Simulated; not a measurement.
Start from `C=COB(C)S` and change one atom or group to get `COB(C)S`.

PBE0-D4/def2-TZVP geometries, multiplicity 1. Each molecule was computed in one conformer, which needn't be the lowest.

```csv
property,`C=COB(C)S`
HOMO energy (PBE0/def2-TZVPP) / eV,-7.08
LUMO energy (B3LYP/def2-TZVPP) / eV,-0.48
HOMO energy (B3LYP/def2-TZVPP) / eV,-6.85
HOMO energy (PBE/def2-TZVPP) / eV,-5.94
HOMO–LUMO gap (PBE/def2-TZVPP) / eV,4.69
size of the dipole moment (PBE/def2-TZVPP) / D,1.31
```

Give the same properties after the change, and the shifts. (Estimate.)

Computed: 
```tsv
property	`COB(C)S`	shift
HOMO energy (PBE0/def2-TZVPP) / eV	-7.60	-0.52
LUMO energy (B3LYP/def2-TZVPP) / eV	0.21	0.69
HOMO energy (B3LYP/def2-TZVPP) / eV	-7.34	-0.49
HOMO energy (PBE/def2-TZVPP) / eV	-6.36	-0.42
HOMO–LUMO gap (PBE/def2-TZVPP) / eV	5.80	1.11
size of the dipole moment (PBE/def2-TZVPP) / D	0.15	-1.16
```

With PBE0 the HOMO falls by 0.52 eV and the LUMO rises by 0.69 eV, so the gap widens by about 1.21 eV. PBE moves the HOMO by -0.42 eV and ωB97M-V by -0.54 eV. Dipoles are sizes alone; their direction can turn.

B3LYP here is the variant with VWN-RPA as its local correlation; programs differ in this.

Positive LUMOs are unbound, so they and the gaps depend on the basis.

Wall times of runs on species here (12 to 13 atoms): PBE0-D4/def2-TZVPP single point (2 runs), 2.1 to 3 s each; B97M-V/def2-TZVPP single point, 4.9 s; PBE0-D4/def2-TZVP relaxation (2 runs), 13 to 35 s each; PBE0-D4/def2-TZVP vibrational analysis, 1.9 min. They ran on 4 threads of AMD EPYC 9B14 or Intel Xeon Platinum 8375C. The hosts were shared, so the times are rough. The program was a development build.
